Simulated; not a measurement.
The numbers below are computed, except where a source is named.
Db14+, 91 electrons, occupied as [Rn] 5f2 6d1 7s2 (not the ground configuration).

Code: a radial shooting solver on a logarithmic mesh with Libxc functionals. Model: Dirac Kohn-Sham, PBE, spin-unpolarised, spherical densities, finite nucleus; open shells fill j = l - 1/2 first; Fermi nuclear charge, rms radius 5.96 fm (estimated from 0.836 A^(1/3) + 0.57 fm).

Energy parts (eV):
| part | energy |
|---|---|
| total | -1078740.09 |
| kinetic | 1444079.01 |
| electron-nucleus | -2868908.95 |
| Hartree | 362462.44 |
| exchange-correlation | -16372.60 |

Orbitals (lengths in bohr, moments of r in powers of bohr; <r^-3> diverges for s and p1/2):
orbital  occ.  eigenvalue (eV)       <r^4>   <1/r>  <r^-3>  small-component weight
1s1/2       2        -161408.9   9.347e-08   159.1       -                1.75e-01
2s1/2       2        -32077.07  0.00001174   41.67       -                4.24e-02
2p1/2       2        -31154.67   6.348e-06   41.90       -                4.28e-02
2p3/2       4        -23585.62  0.00001577   26.61   57750                3.38e-02
3s1/2       2        -8686.245   0.0004182   14.85       -                1.48e-02
3p1/2       2        -8247.314   0.0003433   14.82       -                1.48e-02
3p3/2       4        -6444.135   0.0006620   10.75   15220                1.22e-02
3d3/2       4        -5756.552   0.0004046   10.65    2741                1.21e-02
3d5/2       6        -5424.860   0.0004818   9.960    1928                1.15e-02
4s1/2       2        -2627.901    0.007956   6.368       -                5.67e-03
4p1/2       2        -2419.022    0.007791   6.274       -                5.58e-03
4p3/2       4        -1916.951     0.01379   4.883    4335                4.56e-03
4d3/2       4        -1589.709     0.01339   4.715   755.4                4.34e-03
4d5/2       6        -1503.308     0.01547   4.471   514.0                4.11e-03
4f5/2       6        -1073.712     0.01334   4.250   136.9                3.77e-03
4f7/2       8        -1048.900     0.01427   4.159   125.6                3.68e-03
5s1/2       2        -876.1259      0.1160   2.958       -                2.11e-03
5p1/2       2        -785.5989      0.1283   2.858       -                2.01e-03
5p3/2       4        -643.1003      0.2170   2.340    1244                1.64e-03
5d3/2       4        -508.0554      0.2816   2.161   198.2                1.44e-03
5d5/2       6        -485.7201      0.3208   2.070   134.1                1.37e-03
5f5/2       2        -324.5917      0.5455   1.780   28.66                1.06e-03
5f7/2       0        -319.4955      0.5767   1.749   26.23                1.03e-03
6s1/2       2        -352.1478       1.433   1.467       -                7.74e-04
6p1/2       2        -315.9943       1.731   1.391       -                7.15e-04
6p3/2       4        -273.9641       2.766   1.186   371.7                5.91e-04
6d3/2       1        -222.1493       4.223   1.061   55.84                4.95e-04
6d5/2       0        -215.8451       4.698   1.027   38.15                4.74e-04
6f5/2       0        -158.0578       9.836  0.8536   7.803                3.52e-04
6f7/2       0        -156.6633       10.22  0.8441   7.208                3.46e-04
7s1/2       2        -183.4417       12.70  0.8204       -                3.35e-04
7p1/2       0        -167.8889       15.69  0.7782       -                3.11e-04
7p3/2       0        -151.8404       22.82  0.6913   146.3                2.71e-04
7d3/2       0        -128.6898       34.86  0.6252   22.87                2.35e-04
7d5/2       0        -126.0896       37.77  0.6108   15.85                2.28e-04

The highest occupied level is 7s1/2 at -183.44 eV. The configuration is held as typed, so some empty levels lie below it. The electron density at the nucleus is 1.879e+07 e/bohr^3. The density falls to 0.001 e/bohr^3 at r = 2.85 bohr. Summed over all electrons, <r^2> = 29.87 bohr^2, which gives a Langevin (diamagnetic) susceptibility term of -23.7 x 10^-6 cm^3/mol.

Run time: the run behind this took 0.21 s (wall time) on one thread of AMD EPYC 7R43. The host was shared with other jobs, which can slow a run.
